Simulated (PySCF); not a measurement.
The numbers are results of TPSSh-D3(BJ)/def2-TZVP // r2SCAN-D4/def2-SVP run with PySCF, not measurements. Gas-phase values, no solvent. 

Reference species: [W(F)5(CH3)] (neutral, multiplicity 1).

- HOMO = -8.96 eV
- HOMO–LUMO gap = 4.40 eV
- charge on the central atom (Mulliken) = 1.56 e

Changed species: [W(F)6] (0 of 6 F replaced by CH3; the reference has 1 of 6 F replaced by CH3).

Task: Give the shifts of the HOMO, HOMO–LUMO gap and charge on the central atom (Mulliken).

Result: the HOMO drops by 2.67 eV, to -11.63 eV; the HOMO–LUMO gap goes up by 2.18 eV, to 6.58 eV; the charge on the central atom (Mulliken) rises by 0.17 e, to 1.73 e.
